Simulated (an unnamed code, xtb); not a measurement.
## Ligand exchange: CH6GeO + C3H5NO → CH6GeO2 + C3H5N

Species: CH6GeO `C[O][GeH3]`, singlet; C3H5NO (3-hydroxypropionitrile) `N#CCCO`, singlet; CH6GeO2 `C[O][GeH2][OH]`, singlet; C3H5N `CCC#N`, singlet. The partners trade H for OH: Ge–H and C–OH bonds give way to Ge–OH and C–H.

Shapes, held fixed at every level: PBE0-D4/def2-TZVP. Flexible molecules stand in one conformer, not always the lowest. Programs: unnamed code, xtb 6.7.1. The zero-point and thermal change to 298 K, harmonic and unscaled (PBE0-D4/def2-TZVP), is +3.9 kJ/mol.

```
              level                    kind  ΔH(298 K) (kJ/mol)  less CCSD(T)/def2-TZVPP core time (sum over the molecules)
           GFN2-xTB          semi-empirical              -108.8                    +15.1                                  –
  PBE-D4/def2-TZVPP                     GGA              -113.9                    +10.0                               17 s
B3LYP-D4/def2-TZVPP           global hybrid              -119.2                     +4.7                               29 s
 PBE0-D4/def2-TZVPP           global hybrid              -116.3                     +7.6                               19 s
 wB97X-V/def2-TZVPP  range-separated hybrid              -118.9                     +5.0                               46 s
  B2PLYP/def2-TZVPP           double hybrid              -124.6                     -0.7                               36 s
     MP2/def2-TZVPP     perturbation theory              -131.8                     -7.9                                  –
   CCSD(T)/def2-SVP   coupled cluster or CI              -111.2                    +12.7                               33 s
 CCSD(T)/def2-TZVPP   coupled cluster or CI              -123.9                      0.0                            6.9 min
```

The highest level, CCSD(T)/def2-TZVPP, gives ΔH(298 K) = -123.9 kJ/mol; the levels span -131.8 to -108.8. The column of differences is taken from that level and isn't an error. No measured value is set beside it here. Relativity is left out for Ge. Outer-core shells of Ge are correlated, in sets that cover them unevenly. Core time is wall time times threads, on shared x86 and Arm servers, and rough.

Time and hardware: 45 timed runs behind this, on 1 to 4 threads of various AMD EPYC, Arm Neoverse and Intel Xeon processors (where recorded). Of these: PBE0-D4/def2-TZVPP single point in the unnamed code (4 runs, 9 to 10 atoms), 1.5 to 1.7 s each on 2 to 4 threads; wB97X-V/def2-TZVPP single point in the unnamed code (4 runs, 9 to 10 atoms), 3.5 to 4.4 s each on 2 to 4 threads; PBE0-D4/def2-TZVP vibrational analysis in the unnamed code (4 runs, 9 to 10 atoms), 55 to 87 s each on 2 to 4 threads. Some hosts were shared, so the times are rough. The unnamed code was a development build.
